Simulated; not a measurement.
Reactions of C₂H₅FO₂Si (`O=C(O)C[SiH2]F`).

Calculated with an electronic-structure code (gas phase, PBE0-D4/def2-TZVP geometries, no zero-point term in ΔE). CCSD(T)/CBS adds triple-zeta CCSD(T) − MP2 to the extrapolated MP2 energy (def2 sets, frozen cores). This one scheme is used for every species. DFT in def2-TZVPP. One conformer a species, not always the lowest.

```
                                                     reaction  B2PLYP (kcal/mol)  CCSD(T)/CBS(def2) (kcal/mol)
                `O=C(O)C[SiH2]F` + H₂S → `F[SiH2]CS` + `O=CO`                9.5                          10.1
                           `O=C(O)C[SiH2]F` → `CO[Si]1(F)CO1`               -0.9                          -2.4
`O=C(O)C[SiH2]F` + `O[SiH2]S` → `O[SiH2]S[SiH2]F` + `CC(=O)O`              -16.5                         -16.6
                         `O=C(O)C[SiH2]F` → `C=C(F)[SiH](O)O`                4.8                           3.0
                `O=C(O)C[SiH2]F` + H₂ → `O=C(O)C[SiH3]` + H–F               28.5                          27.6
          `O=C(O)C[SiH2]F` + `BBC` → `BB[SiH2]F` + `CCC(=O)O`               11.6                          11.7
            `O=C(O)C[SiH2]F` + CH₃NH₂ → `NCC[SiH2]F` + `O=CO`                5.7                           5.7
                   `O=C(O)C[SiH2]F` → `O[Si@@H](F)[C@@H]1CO1`                8.1                           5.7
      `O=C(O)C[SiH2]F` + `N=CF` → `F/C=N/[SiH2]F` + `CC(=O)O`              -17.3                         -15.5
                  `O=C(O)C[SiH2]F` + H₂ → `O=CO` + `C[SiH2]F`              -11.2                          -9.1
```

Largest T1 diagnostic: 0.016, for `O=CO`.

Wall-clock times of runs on species here (2 to 13 atoms): PBE0-D4/def2-TZVPP single point (21 runs), 0.05 to 6 s each on 2 to 4 threads; CCSD(T)/def2-TZVPP single point (21 runs), 0.1 s to 8 min each on 2 to 4 threads, plus one NVIDIA H100 GPU for one of the runs. They ran on various AMD EPYC, Arm Neoverse and Intel Xeon processors (where recorded). Some hosts and some GPUs were shared, so the times are rough. The program was a development build.
